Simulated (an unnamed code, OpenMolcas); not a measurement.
A ladder of methods for CH6FNSi (SMILES CN[SiH2]F)

CH6FNSi: 10 atoms, total charge 0, spin state singlet. SMILES: `CN[SiH2]F`. Geometry: relaxed at PBE0-D4/def2-TZVP. This is one conformer, not always the lowest.

Quantity: the vertical energy of the triplet above the singlet, in eV. The values are calculated.

| level | kind | program | value (eV) | less CCSD(T)/cc-pVDZ | CPU time (all runs) |
| --- | --- | --- | --- | --- | --- |
| SVWN5/cc-pVDZ | LDA | unnamed code | 6.27 | -0.60 | 15 s |
| BLYP/cc-pVDZ | GGA | unnamed code | 6.23 | -0.64 | 25 s |
| revPBE/cc-pVDZ | GGA | unnamed code | 6.26 | -0.61 | 25 s |
| M06-L/cc-pVDZ | meta-GGA | OpenMolcas | 6.73 | -0.14 | – |
| BHLYP/cc-pVDZ | global hybrid | OpenMolcas | 6.65 | -0.22 | – |
| RPA@PBE/cc-pVDZ | RPA | unnamed code | 6.79 | -0.08 | 49 s |
| MP2/cc-pVDZ | perturbation theory | unnamed code | 7.13 | +0.26 | 11 s |
| CCSD(T)/cc-pVDZ | coupled cluster or CI | unnamed code | 6.87 | 0.00 | 2.7 min |

CCSD(T)/cc-pVDZ is the highest level here, not the true value. The values span 6.23 to 7.13 eV. A triplet this far above the singlet is often a Rydberg-like or dissociative state; sets without diffuse functions put Rydberg states too high. Times are those of the runs behind each value, whatever else they computed, on shared processors of several kinds: orders of magnitude only.

Hardware used for the timed runs behind this: one thread of AMD EPYC 7R43 (Zen 3) or Arm Neoverse V2. The hosts were shared with other jobs. The unnamed code was a development build.
